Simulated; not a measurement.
# One reagent, a row of partners

Four-centre ligand exchange: NH₃ meets different compounds of Si. Each row is one chosen step, not always the lowest open to these reactants.

Gas-phase electronic energies, without zero-point energy, by CCSD(T) at an estimated basis limit (MP2 extrapolated from triple and quadruple zeta, plus CCSD(T) − MP2 in triple zeta); the program, def2-TZVPP and QZVPP, frozen cores, on PBE0-D4/def2-TZVP structures. Extrapolation: Hartree–Fock as exp(−7.88 √X), correlation as X^−2.97. All energies, in kcal/mol, count from the separated reactants, without counterpoise correction; the start and end structures are the complexes reached by relaxing down from the saddle, and deeper ones may exist. Brackets give SMILES, or, where every atom is bracketed, only which atoms are joined. Steps whose reference was doubtful or whose search ended elsewhere are left out.

| reactants | products | broken | formed | start structure | saddle | end structure | saddle by PBE0-D4/TZ |
| --- | --- | --- | --- | --- | --- | --- | --- |
| Si₂H₃ClF₂ ([F][Si]([F])([SiH3])[Cl]) + NH₃ | SiNH₂ClF₂ ([NH2][Si]([F])([F])[Cl]) + SiH₄ | H–N, Si–Si | H–Si, N–Si | -6.16 | 41.95 | -20.15 | 35.98 |
| C₃H₁₀Si (C[SiH](C)C) + NH₃ | C₂H₉NSi (C[SiH](C)N) + CH₄ | C–Si, H–N | C–H, N–Si | -2.30 | 52.73 | -14.79 | 48.29 |
| Si₄H₁₀ ([SiH3][SiH]([SiH3])[SiH3]) + NH₃ | Si₃NH₉ ([NH2][SiH]([SiH3])[SiH3]) + SiH₄ | H–N, Si–Si | H–Si, N–Si | -3.31 | ? | -5.41 | 32.61 |
| CH₅FSi ([CH3][SiH2][F]) + NH₃ | CH₇NSi ([CH3][SiH2][NH2]) + HF | F–Si, H–N | F–H, N–Si | -3.33 | 31.03 | 11.49 | 26.50 |

**Question.** What is the height of the saddle for Si₄H₁₀ ([SiH3][SiH]([SiH3])[SiH3]) + NH₃? (An estimate is asked for; the value comes from the calculation.)

**Answer.** Computed: 38.10 kcal/mol relative to the separated reactants, between the members at 31.03 and 41.95; above its start structure the barrier is 38.10 − (-3.31) ≈ 41.41 kcal/mol.

**Question.** How do the PBE0-D4 saddles lie against the coupled-cluster estimate?

**Answer.** All lower, by 4.44 to 5.97 kcal/mol.

The T1 diagnostic stays at or below 0.015.

For scale, one of the runs: CCSD(T)/def2-TZVPP, 381 basis functions, launched by `dft run in.yaml --threads 2 --pin off --events-out ev --progress --plain --max-ram 20480MiB --backend cuda --devices 0, --max-vram 18GiB`. Time: 10 s of wall clock on 2 CPU threads of an AMD EPYC 7R13 and a share of one NVIDIA H100; the host was shared. Peak host memory: 0.86 GiB.
